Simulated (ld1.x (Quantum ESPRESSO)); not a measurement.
## manganese (Mn): TM pseudisation with LDA (PZ), scalar-relativistic reference atom.

ld1.x (Quantum ESPRESSO) 7.5 was run on this input:

```
&input
   title='Mn', zed=25., rel=1, dft='PZ', iswitch=3,
   config='[Ar] 3d5 4s2 4p0',
   nld=3, rlderiv=1.35, eminld=-8.0, emaxld=5.0, deld=0.04
 /
 &inputp
   pseudotype=2, tm=.true., lloc=0,
   nlcc=.false.,
   file_pseudopw='Mn.UPF', file_wfcaegen='ae.wfc', file_wfcncgen='nc.wfc', file_beta='beta', file_chi='chi'
 /
3
3P  2  1   6.00   0.00  1.25  1.25  0.0
3D  3  2   5.00   0.00  1.25  1.25  0.0
3S  1  0   2.00   0.00  0.80  0.80  0.0
 &test
   configts(1)='3s2 3p6 3d5 4s2 4p0'
 /
```

Command:

```bash
ld1.x < Mn.in > Mn.out
```

Resulting log (shortened: banner, matrices, multipoles, cross overlaps and the repeated all-electron block are left out):

```
Program LD1 v.7.5
     --------------------------- All-electron run ----------------------------

     Mn
     scalar relativistic calculation

     atomic number is 25.00
     dft =PZ   lsd =0 sic =0 latt =0  beta=0.20 tr2=1.0E-14
     Exchange-correlation= PZ
                           (   1   1   0   0   0   0   0)
     mesh =1187 r(mesh) = 100.09544 a.u. xmin = -7.00 dx = 0.01250
     1 Ry =  13.60569312 eV, c = 137.03599908

     n l     nl                  e(Ry)          e(Ha)          e(eV)
     1 0     1S 1( 2.00)      -471.4664      -235.7332     -6414.6273
     2 0     2S 1( 2.00)       -54.5516       -27.2758      -742.2125
     2 1     2P 1( 6.00)       -46.2877       -23.1439      -629.7768
     3 0     3S 1( 2.00)        -6.2771        -3.1385       -85.4037
     3 1     3P 1( 6.00)        -4.0047        -2.0023       -54.4860
     3 2     3D 1( 5.00)        -0.5150        -0.2575        -7.0071
     4 0     4S 1( 2.00)        -0.3888        -0.1944        -5.2896
     4 1     4P 1( 0.00)        -0.1084        -0.0542        -1.4746

     final scf error:  1.1E-15 reached in  31 iterations

     Etot =   -2312.275944 Ry,   -1156.137972 Ha,  -31460.116915 eV

     Ekin =    2336.663767 Ry,    1168.331883 Ha,   31791.930143 eV
     Encl =   -5524.260032 Ry,   -2762.130016 Ha,  -75161.386723 eV
     Eh   =     974.761691 Ry,     487.380845 Ha,   13262.308435 eV
     Exc  =     -99.441370 Ry,     -49.720685 Ha,   -1352.968769 eV

     normalization and overlap integrals

     s(1S/1S) =  1.000000  <r> =   0.0610  <r2> =    0.0050  r(max) =   0.0400
     s(2S/2S) =  1.000000  <r> =   0.2801  <r2> =    0.0927  r(max) =   0.2331
     s(2P/2P) =  1.000000  <r> =   0.2474  <r2> =    0.0753  r(max) =   0.1885
     s(3S/3S) =  1.000000  <r> =   0.8532  <r2> =    0.8413  r(max) =   0.7361
     s(3P/3P) =  1.000000  <r> =   0.9054  <r2> =    0.9685  r(max) =   0.7547
     s(3D/3D) =  1.000000  <r> =   1.2227  <r2> =    2.0248  r(max) =   0.7547
     s(4S/4S) =  1.000000  <r> =   3.0681  <r2> =   10.9382  r(max) =   2.4747
     s(4P/4P) =  1.000000  <r> =   4.4023  <r2> =   23.1554  r(max) =   3.3825

     ------------------------ End of All-electron run ------------------------

     --------------------- Generating NC pseudopotential ---------------------

      Generating local pot.: lloc=0, matching radius rcloc =   0.8000

      Wfc   3P  rcut= 1.260  Using Troullier-Martins method

      Wfc   3D  rcut= 1.260  Using Troullier-Martins method

     ------------------- End of pseudopotential generation -------------------

     Computing logarithmic derivative in   1.34972
     Computing logarithmic derivative in   1.34972
     Computing the partial wave expansion
       no projector for channel:   0
     R is outside the sphere for l=    1 j= 0.00
     R is outside the sphere for l=    2 j= 0.00

     ---------------------- Testing the pseudopotential ----------------------

     Mn
     scalar relativistic calculation

     atomic number is 25.00   valence charge is 15.00
     dft =PZ   lsd =0 sic =0 latt =0  beta=0.20 tr2=1.0E-14
     mesh =1187 r(mesh) = 100.09544 xmin = -7.00 dx = 0.01250

     n l     nl             e AE (Ry)        e PS (Ry)    De AE-PS (Ry)
     1 0     3S   1( 2.00)       -6.27706       -6.27724        0.00019
     2 1     3P   1( 6.00)       -4.00465       -4.00467        0.00002
     3 2     3D   1( 5.00)       -0.51502       -0.51502        0.00000
     2 0     4S   1( 2.00)       -0.38878       -0.39180        0.00302
     3 1     4P   1( 0.00)       -0.10838       -0.10902        0.00063

     eps = 7.0E-15  iter = 19

     Etot =   -2312.275944 Ry,   -1156.137972 Ha,  -31460.116915 eV
     Etotps =  -207.047769 Ry,    -103.523884 Ha,   -2817.028403 eV

     Ekin =     104.097005 Ry,      52.048502 Ha,    1416.311903 eV
     Encl =    -430.575634 Ry,    -215.287817 Ha,   -5858.279940 eV
     Ehrt =     173.999842 Ry,      86.999921 Ha,    2367.388455 eV
     Ecxc =     -21.923161 Ry,     -10.961581 Ha,    -298.279801 eV
     Epseu=     -32.645821 Ry,     -16.322910 Ha,    -444.169019 eV

     ---------------------- End of pseudopotential test ----------------------
```

Generation and configuration tests took about 1.8 s on one core of a shared server CPU.
